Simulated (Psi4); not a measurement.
## MP2, SCS-MP2 and SOS-MP2 from spin components

System: CH6BF2N, singlet, at a GFN2-xTB geometry. Level: Psi4 with MP2/def2-SVP. Sums are taken with unrounded values, so a last digit can differ.

Here is a job for Psi4.
```
memory 2 GB

molecule {
0 1
B    -0.03251853    0.08231065    0.18774247
F     1.16854393    0.01679905    0.84933792
F    -0.96551246   -0.71432893    0.80360592
C    -0.52133673    1.53837521   -0.28467880
H    -0.73956551    2.15673066    0.58127857
H    -1.42929927    1.48768985   -0.87980199
H     0.24015455    2.05427598   -0.86361097
N     0.31796319   -0.84945569   -1.22069848
H    -0.51029628   -0.92733916   -1.80062719
H     0.59027145   -1.76410322   -0.87073889
H     1.08632273   -0.42509972   -1.72874421
}

set {
  basis def2-svp
  freeze_core true
}

energy('mp2')
print_variables()
```

It gave an SCF energy of -319.282948 Eh, a same-spin correlation energy of -0.200657 Eh and an opposite-spin one of -0.587540 Eh.

Work out the MP2, SCS-MP2 (6/5 and 1/3) and SOS-MP2 (1.3 and 0) correlation and total energies.

MP2: -0.587540 + (-0.200657) = -0.788198 Eh, total -320.071146 Eh, as the program printed. SCS-MP2: 1.2 × (-0.587540) + (-0.200657)/3 = -0.771934 Eh, total -320.054882 Eh. SOS-MP2: 1.3 × (-0.587540) = -0.763803 Eh, total -320.046751 Eh. Opposite spins carry 75 % of the MP2 correlation; same-spin pairs are already kept apart by exchange.
